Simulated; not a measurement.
Ra+, 87 electrons, occupied as [Rn] 7s1.

Method: scalar-relativistic Kohn-Sham, B86b exchange with PBE correlation, spin-polarised, spherical densities, finite nucleus; open shells are filled with parallel spins first (spin-orbit coupling, left out, can overturn this in heavy ions); Fermi nuclear charge, rms radius 5.7211 fm; computed with a radial shooting solver on a logarithmic mesh with Libxc functionals.

Energy parts (eV):
total: -679315.01
kinetic: 784500.13
electron-nucleus: -1707242.88
Hartree: 255335.16
exchange-correlation: -11907.42

Orbitals (lengths in bohr, moments of r in powers of bohr; <r^-3> diverges for s and p1/2):
| orbital | occ. | eigenvalue (eV) | <r^2> | <r^-3> |
|---|---|---|---|---|
| 1s up | 1 | -104133.7 | 0.0002963 | - |
| 1s down | 1 | -104133.7 | 0.0002963 | - |
| 2s up | 1 | -19144.37 | 0.004453 | - |
| 2s down | 1 | -19144.36 | 0.004453 | - |
| 2p up | 3 | -16140.47 | 0.003896 | 39410 |
| 2p down | 3 | -16140.46 | 0.003896 | 39410 |
| 3s up | 1 | -4753.486 | 0.02853 | - |
| 3s down | 1 | -4753.482 | 0.02853 | - |
| 3p up | 3 | -3909.077 | 0.03012 | 9395 |
| 3p down | 3 | -3909.074 | 0.03012 | 9395 |
| 3d up | 5 | -3123.731 | 0.02502 | 1084 |
| 3d down | 5 | -3123.728 | 0.02502 | 1084 |
| 4s up | 1 | -1170.559 | 0.1334 | - |
| 4s down | 1 | -1170.553 | 0.1334 | - |
| 4p up | 3 | -894.1195 | 0.1543 | 2407 |
| 4p down | 3 | -894.1134 | 0.1543 | 2407 |
| 4d up | 5 | -598.1471 | 0.1700 | 250.5 |
| 4d down | 5 | -598.1402 | 0.1700 | 250.5 |
| 4f up | 7 | -278.2871 | 0.1772 | 54.33 |
| 4f down | 7 | -278.2799 | 0.1772 | 54.33 |
| 5s up | 1 | -247.9064 | 0.5986 | - |
| 5s down | 1 | -247.8944 | 0.5986 | - |
| 5p up | 3 | -165.3806 | 0.7651 | 526.2 |
| 5p down | 3 | -165.3647 | 0.7650 | 526.3 |
| 5d up | 5 | -74.9437 | 1.129 | 42.29 |
| 5d down | 5 | -74.9161 | 1.129 | 42.30 |
| 6s up | 1 | -40.6176 | 3.137 | - |
| 6s down | 1 | -40.5512 | 3.125 | - |
| 6p up | 3 | -22.2679 | 4.922 | 74.71 |
| 6p down | 3 | -22.1129 | 4.850 | 75.72 |
| 6d up | 0 | -6.3709 | 14.87 | 2.509 |
| 6d down | 0 | -5.7756 | 13.72 | 2.790 |
| 7s up | 1 | -8.0023 | 20.39 | - |
| 7s down | 0 | -7.2007 | 19.58 | - |
| 7p up | 0 | -4.8792 | 35.29 | 9.132 |

The highest occupied level is 7s up at -8.002 eV. Spin moment in Bohr magnetons: 1. Summed over all electrons, <r^2> = 78.94 bohr^2, which gives a Langevin (diamagnetic) susceptibility term of -62.5 x 10^-6 cm^3/mol. For comparison, the ionisation energy in NIST's Atomic Spectra Database is 10.147 eV (measured). In exact Kohn-Sham theory the highest level is minus the ionisation energy, but local and semilocal functionals leave it too shallow, through self-interaction and a potential that decays too fast; potentials with the right tail come closer. The density falls to 0.001 e/bohr^3 at r = 4.77 bohr. The electron density at the nucleus is 4.85e+06 e/bohr^3 (large components only). The spin density at the nucleus is 106.8 e/bohr^3 (1s 0.3, 2s 0.1, 3s 0.0, 4s 0.0, 5s 0.0, 6s -1.7, 7s 108.1).

Cost: the run behind this took 0.45 s of wall time on one thread (processor not recorded).
